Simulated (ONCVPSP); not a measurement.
# Pseudopotentials across the periodic table

Generated with ld1.x 7.5 (TM, RRKJ, ultrasoft, PAW), atompaw 4.2 or ONCVPSP 4.0.1. The cutoff is in Ry: for ld1.x and atompaw files where the sum of valence levels is converged to 10 mRy in a Bessel basis, for ONCV files where the hardest occupied wave has 1 mHa per electron of residual kinetic energy. The error is the largest all-electron minus pseudo excitation energy over each file’s own four to seven test configurations (ionisations up to +4, promotions, holes and added fractions of an electron), all of which were solved. The labels leave out finer settings (local radius, basis sizes, second energies), which also bear on the numbers. Spin-polarised tests are not counted. The rows are a selection from randomly drawn settings: files with unsolved tests, undetermined cutoffs or missed reference levels are left out.

A true bound ghost makes a file unfit for plane-wave use even where its test errors are small: the radial tests pick states by their node count and pass the ghost by.

| element | potential | cutoff (Ry) | largest error (meV) | bound ghosts |
| --- | --- | --- | --- | --- |
| Mg | ONCV, LDA (Perdew-Wang 92), scalar-relativistic, rc 1.20/1.10 (sp), local smoothed, core correction yes, reference 2s2 2p6 3s1, qcut 8.5/15, projectors 2/2 | 148 | +191 | none |
| Ca | ONCV, PBE, scalar-relativistic, rc 1.80/1.50/1.80 (spd), local smoothed, core correction yes, reference 3s2 3p6 4s2, qcut 6.4/11.7/5.1, projectors 2/2/1 | 50 | +29 | none |
| Sr | ONCV, PBE, scalar-relativistic, rc 1.95/2.45/2.15 (spd), local smoothed, core correction yes, reference 4s2 4p6 5s1.5, qcut 7.3/4.6/4, projectors 2/3/2 | 32 | -0.9 | none |
| Zr | ONCV, LDA (Perdew-Wang 92), scalar-relativistic, rc 1.90/1.60/1.90 (spd), local smoothed, core correction yes, reference 4s2 4p6 4d2 5s2, qcut 5.3/10.6/5.3, projectors 3/2/2 | 67 | -7.9 | none |
| Cd | ONCV, PBE, scalar-relativistic, rc 1.90/1.90 (sp), local s, core correction yes, reference 5s2, qcut 3.2/4.3, projectors 0/1 | 75 | -160 | none |
| Ta | ONCV, PBEsol, fully relativistic, rc 1.60/2.20/2.15 (spd), local smoothed, core correction yes, reference 5s2 5p6 5d3, qcut 6.8/6.2/7.7, projectors 2/2/2 | 41 | -263 | s |
| Rn | ONCV, PBEsol, scalar-relativistic, rc 1.60/2.15/1.60 (spd), local s, core correction no, reference 5d10 6s2 6p6, qcut 3.9/5/10.3, projectors 0/2/1 | 120 | -24 | none |

Task: Fill in the row for Zr: ONCV, revPBE, scalar-relativistic, rc 2.70/2.85/1.80 (spd), local d, core correction no, reference 4d2 5s2, qcut 2.4/2.5/6, projectors 2/2/0.

Result: cutoff 28 Ry, largest error +321 meV, bound ghosts: s.

Run times: 8 timed runs behind this needed 2 to 5.6 s of wall time each (median 3.5 s), on one thread (processor not recorded).
